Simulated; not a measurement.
Isolated molecules relaxed with PBE0-D4/def2-TZVP; ΔE leaves out vibrations. CCSD(T)/CBS is the MP2 limit (def2-TZVPP, def2-QZVPP) plus CCSD(T) − MP2 in def2-TZVPP, frozen cores. Functionals use def2-TZVPP. One conformer a species, not always the lowest.

Consider the formal exchange of groups at the Al–C bond: `[AlH2][CH2][SiH2][SiH3]` + `NCSS` → `NC[S][AlH2]` + `[SiH3][SiH2]CS`.

`[AlH2][CH2][SiH2][SiH3]`:

Z-matrix (Å, degrees):
```
C
Si 1 1.860
Al 1 1.979 2 105.7
H 1 1.094 2 111.0 3 -121.7
H 1 1.095 2 110.2 3 118.5
Si 2 2.345 1 100.1 3 -36.7
H 2 1.488 1 111.6 3 76.9
H 2 1.490 1 117.3 3 -157.4
H 3 1.589 1 120.3 2 130.2
H 3 1.591 1 117.2 2 -62.9
H 6 1.530 2 101.6 1 27.0
H 6 1.485 2 120.1 1 141.7
H 6 1.487 2 115.0 1 -83.7
```

`NCSS`:

Z-matrix (Å, degrees):
```
C
S 1 1.849
N 1 1.422 2 117.5
H 1 1.094 2 102.8 3 -121.8
H 1 1.091 2 107.1 3 124.3
S 2 2.038 1 101.7 3 -57.4
H 3 1.012 1 111.5 2 -57.3
H 3 1.013 1 110.7 2 62.9
H 6 1.349 2 99.4 1 -88.2
```

`NC[S][AlH2]`:

Z-matrix (Å, degrees):
```
C
S 1 1.833
N 1 1.439 2 110.2
H 1 1.097 2 108.1 3 -127.0
H 1 1.091 2 106.0 3 117.5
Al 2 2.168 1 101.3 3 110.4
H 3 1.012 1 111.2 2 -70.8
H 3 1.013 1 110.8 2 168.5
H 6 1.586 2 117.3 1 -1.1
H 6 1.580 2 118.2 1 179.2
```

`[SiH3][SiH2]CS`:

Z-matrix (Å, degrees):
```
Si
Si 1 2.344
H 1 1.488 2 110.8
H 1 1.489 2 110.3 3 120.2
H 1 1.489 2 110.4 3 -120.3
C 2 1.883 1 111.4 3 179.8
H 2 1.487 1 110.2 3 -58.8
H 2 1.491 1 109.3 3 60.2
S 6 1.813 2 112.1 1 -177.9
H 6 1.092 2 112.0 1 -52.8
H 6 1.093 2 109.1 1 65.8
H 9 1.343 6 97.3 2 49.6
```

**Question.** Is it downhill or uphill in electronic energy at CCSD(T)/CBS, and by how much? (Estimate.)

**Answer.** Computed: Downhill: ΔE = -52.4 kJ/mol.

**Question.** What do these levels give: PBE-D4, r2SCAN-D4, B2PLYP, MP2/def2-TZVPP, CCSD(T)/def2-TZVPP, HF/def2-QZVPP? (Best estimate.)

**Answer.** The program gave: PBE-D4 -34.6, r2SCAN-D4 -40.0, B2PLYP -55.5, MP2/def2-TZVPP -55.7, CCSD(T)/def2-TZVPP -55.6, HF/def2-QZVPP -78.8 kJ/mol.

Largest T1 diagnostic among the species: 0.012.

From PBE to PBE0 (25 % exact exchange), in def2-TZVPP and without D4, ΔE moves by −5.6 kJ/mol. In def2-TZVPP, CCSD(T) changes the Hartree–Fock value by +23.5 kJ/mol (the triples alone add +4.1 kJ/mol) and MP2 changes it by +23.4 kJ/mol. The D4 term adds +7.6 kJ/mol with B3LYP and +3.9 kJ/mol with PBE0; it sums over pairs of atoms, weighted by their polarisabilities, and B3LYP, whose exchange is more repulsive, gets the larger term.

B3LYP here is the variant with VWN-RPA as its local correlation; programs differ in this.

Wall-clock times of runs on species here (9 to 13 atoms): PBE-D4/def2-TZVPP single point (4 runs), 1.5 to 4 s each; PBE0-D4/def2-TZVPP single point (4 runs), 2 to 4 s each; r2SCAN-D4/def2-TZVPP single point (4 runs), 2.5 to 6.5 s each; PBE0-D4/def2-TZVP relaxation (4 runs), 14 to 71 s each; CCSD(T)/def2-TZVPP single point (4 runs), 53 s to 3.7 min each; PBE0-D4/def2-TZVP vibrational analysis (3 runs), 2 to 3.1 min each. They ran on 2 to 4 threads of various Arm Neoverse and Intel Xeon processors. The hosts were shared, so the times are rough. The program was a development build.
